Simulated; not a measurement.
The numbers below are computed, except where a source is named.
Ionisation ladder of titanium, from Ti IX to Ti XVI. Each ion is in the ground configuration listed by NIST, and IE = E(next ion) - E(this ion). Code: a radial shooting solver on a logarithmic mesh with Libxc functionals. Model: scalar-relativistic Kohn-Sham, r2SCAN, spin-polarised, spherical densities, finite nucleus; open shells are filled with parallel spins first; meta-GGA in the generalised Kohn-Sham scheme; Fermi nuclear charge, rms radius 3.5921 fm.

Ti IX: configuration [Ne] 3s2 3p2; IE, Delta-SCF (eV) 192.86; -e(HOMO) (eV) 181.46; HOMO 3p up; <r> HOMO (bohr) 0.914; IE, NIST (eV) 192.1; kind semi-emp.; error (eV) +0.8
Ti X: configuration [Ne] 3s2 3p1; IE, Delta-SCF (eV) 215.69; -e(HOMO) (eV) 204.34; HOMO 3p up; <r> HOMO (bohr) 0.893; IE, NIST (eV) 215.9; kind exp.; error (eV) -0.2
Ti XI: configuration [Ne] 3s2; IE, Delta-SCF (eV) 263.65; -e(HOMO) (eV) 254.16; HOMO 3s; <r> HOMO (bohr) 0.868; IE, NIST (eV) 265.1; kind semi-emp.; error (eV) -1.4
Ti XII: configuration [Ne] 3s1; IE, Delta-SCF (eV) 291.29; -e(HOMO) (eV) 281.67; HOMO 3s up; <r> HOMO (bohr) 0.850; IE, NIST (eV) 291.50; kind semi-emp.; error (eV) -0.2
Ti XIII: configuration [Ne]; IE, Delta-SCF (eV) 793.09; -e(HOMO) (eV) 756.73; HOMO 2p; <r> HOMO (bohr) 0.284; IE, NIST (eV) 787.67; kind exp.; error (eV) +5.4
Ti XIV: configuration [He] 2s2 2p5; IE, Delta-SCF (eV) 866.42; -e(HOMO) (eV) 829.79; HOMO 2p down; <r> HOMO (bohr) 0.278; IE, NIST (eV) 864; kind semi-emp.; error (eV) +2.4
Ti XV: configuration [He] 2s2 2p4; IE, Delta-SCF (eV) 939.01; -e(HOMO) (eV) 903.12; HOMO 2p down; <r> HOMO (bohr) 0.273; IE, NIST (eV) 945; kind semi-emp.; error (eV) -5.5
Ti XVI: configuration [He] 2s2 2p3; IE, Delta-SCF (eV) 1052.1; -e(HOMO) (eV) 1011.4; HOMO 2p up; <r> HOMO (bohr) 0.264; IE, NIST (eV) 1043; kind semi-emp.; error (eV) +9.6

Reference values: NIST Atomic Spectra Database (exp. = measured, semi-emp. = semi-empirical, theory = theoretical value adopted there). Errors are taken from the NIST values before rounding. The ionisation energy per charge of the ion left behind rises most, in proportion, at Ti XIII ([Ne]), from 24.274 to 61.007 eV. Against the entries that are not theoretical the mean signed error is +0.1 % and the largest +0.9 %. Open shells are spherical and high-spin; term and fine-structure splittings are not resolved.

Time and hardware: 9 timed runs behind this took 0.09 to 5.3 s of wall time each (median 0.1 s), on one thread (processor not recorded).
